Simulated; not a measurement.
Input (CCSD(T)/STO-3G):

Input:
```yaml
crystal:
  periodic: [false, false, false]
  atoms:
    - {symbol: N, position_ang: [-0.98707337, 0.12204602, 0.64401714]}
    - {symbol: C, position_ang: [0.04891004, -0.01595210, -0.06065348]}
    - {symbol: O, position_ang: [1.06980571, -0.08380837, -0.55735061]}
    - {symbol: H, position_ang: [-1.94239235, -0.08814256, 0.31460582]}
basis:
  gaussian:
    orbitals: STO-3G
total_charge: 1
magnetization: {spin_polarized: true, initial_magnetization: 1}
correlation: {method: ccsd_t, electrons: outside_noble_gas}
```

End of the output:

```
determinant -4495.32661253 eV, -165.2002059688 hartree, with singles and doubles -4500.45588788 eV, -165.3887033610 hartree
3 core orbitals not correlated
reference -4496.02638656 eV, -165.2259221899 hartree; 8, 7 occupied and 5, 6 virtual orbitals, 221 factors
second order -4.15305700 eV of doubles, -0.00000000 eV of singles
coupled cluster: 0.04 GiB planned
cycle   1  -5.13296409 eV  change   -1.5e-3 eV  update   1.4e-3
cycle   2  -5.13459731 eV  change   -1.6e-3 eV  update   9.0e-4
cycle   3  -5.13557433 eV  change   -9.8e-4 eV  update   4.1e-4
cycle   4  -5.13594726 eV  change   -3.7e-4 eV  update   1.5e-4
cycle   5  -5.13632702 eV  change   -3.8e-4 eV  update   5.3e-5
cycle   6  -5.13646613 eV  change   -1.4e-4 eV  update   1.7e-5
cycle   7  -5.13647302 eV  change   -6.9e-6 eV  update   4.7e-6
coupled cluster: 0.04 GiB planned
perturbative correction -0.18755381 eV, -0.0068924755 hartree
Total energy: -4501.35041339 eV, -165.4215765673 hartree
```

The determinant at -165.2002 hartree is a higher, saddle-point Hartree-Fock solution that was tried and set aside. The reference determinant, at -165.2259 hartree, is spin-contaminated: <S^2> is 0.94 against 0.75 for a pure state.
